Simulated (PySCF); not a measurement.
A PySCF script (with the pyscf-properties extension) for the NMR shieldings of SMILES [AsH2]BC1CCCCC1, C$_{6}$H$_{14}$AsB, on a GFN2-xTB geometry:

```python
import basis_set_exchange as bse
import numpy as np
from pyscf import gto, dft
from pyscf.prop import nmr

atoms = """
As    3.229984    0.539678   -0.842927
B     2.137176   -0.166713    0.666691
C     0.562945   -0.039543    0.688062
C     0.025736   -1.362142    0.098458
C    -1.500353   -1.380641    0.088329
C    -2.053177   -0.202967   -0.707257
C    -1.537487    1.110738   -0.128933
C    -0.012951    1.123945   -0.124992
H     2.804886    1.968242   -0.690493
H     4.460575    0.799012   -0.026686
H     2.631739   -0.864785    1.474380
H     0.171780    0.032692    1.710891
H     0.396098   -1.469711   -0.926948
H     0.399639   -2.208246    0.679711
H    -1.868799   -1.327024    1.115665
H    -1.850718   -2.320795   -0.344639
H    -3.145124   -0.219873   -0.686676
H    -1.736326   -0.288809   -1.749486
H    -1.904936    1.225666    0.894029
H    -1.916902    1.950727   -0.715288
H     0.347996    2.072368    0.285492
H     0.347808    1.047564   -1.159016
"""
names = dict.fromkeys(["As", "B", "C", "H"], "pcSseg-1")
basis = {el: gto.basis.parse(bse.get_basis(n, elements=[el], fmt="nwchem")) for el, n in names.items()}
mol = gto.M(atom=atoms, basis=basis, charge=0, verbose=0)
mf = dft.RKS(mol, xc="PBE0")
mf.grids.level = 2
mf.grids.alignment = dft.numint.BLKSIZE   # the property module wants whole blocks of grid points
mf.conv_tol = 1e-9
mf.kernel()

calc = nmr.RKS(mf)   # GIAO
C = mf.mo_coeff
Co = C[:, mf.mo_occ > 0]
resp = mf.gen_response(singlet=True, hermi=2)
def vind(x):   # induced exchange potential for any number of trial vectors
    d = np.einsum("pi,xij,qj->xpq", C, 2 * x.reshape(-1, C.shape[1], Co.shape[1]), Co, optimize=True)
    return np.einsum("xpq,pi,qj->xij", resp(d - d.transpose(0, 2, 1)), C, Co, optimize=True).ravel()
mo1, _ = nmr.rhf.solve_mo1(calc, with_cphf=vind)
sigma = calc.kernel(mo1)
for i, s in enumerate(sigma):   # ppm
    w = np.linalg.eigvalsh((s + s.T) / 2)
    print("%2d %-2s iso %8.1f  s11 %8.1f  s22 %8.1f  s33 %8.1f" % (i, mol.atom_pure_symbol(i), w.mean(), *w))
```

Q: What are the results?

A: 
```
 0 As iso   1822.1  s11   1695.9  s22   1792.1  s33   1978.4
 1 B  iso     -6.1  s11   -111.9  s22    -27.1  s33    120.6
 2 C  iso    141.7  s11    117.1  s22    141.7  s33    166.1
 3 C  iso    160.1  s11    152.2  s22    158.4  s33    169.8
 4 C  iso    154.9  s11    148.9  s22    155.9  s33    160.0
 5 C  iso    156.2  s11    151.7  s22    155.9  s33    161.0
 6 C  iso    156.0  s11    150.1  s22    156.6  s33    161.5
 7 C  iso    150.6  s11    142.1  s22    149.9  s33    159.8
 8 H  iso     28.7  s11     20.1  s22     26.5  s33     39.5
 9 H  iso     28.9  s11     21.4  s22     23.4  s33     41.8
10 H  iso     22.0  s11     13.7  s22     25.2  s33     27.2
11 H  iso     29.8  s11     26.5  s22     27.9  s33     35.0
12 H  iso     31.2  s11     26.6  s22     31.3  s33     35.7
13 H  iso     30.1  s11     24.6  s22     28.8  s33     37.0
14 H  iso     30.4  s11     26.5  s22     28.2  s33     36.3
15 H  iso     29.8  s11     24.9  s22     27.6  s33     36.8
16 H  iso     29.9  s11     25.1  s22     27.5  s33     37.1
17 H  iso     30.5  s11     27.5  s22     28.1  s33     35.9
18 H  iso     30.4  s11     26.9  s22     28.2  s33     36.2
19 H  iso     29.8  s11     24.9  s22     27.9  s33     36.7
20 H  iso     29.7  s11     24.5  s22     29.5  s33     35.0
21 H  iso     30.3  s11     25.1  s22     29.7  s33     36.1
```

These numbers come from an equivalent density-fitted implementation of the same equations, which agrees with the script to about 0.01 ppm for H and up to a few tenths of a ppm for heavy atoms, so last digits may differ.

Relativistic effects, spin–orbit coupling among them, are left out; they matter for As and for the light atoms bonded to it.

Size and cost of the density-fitted run: 230 basis functions, 96 s wall time on 1 thread of an Arm Neoverse N1, shared host; peak memory 0.97 GiB.
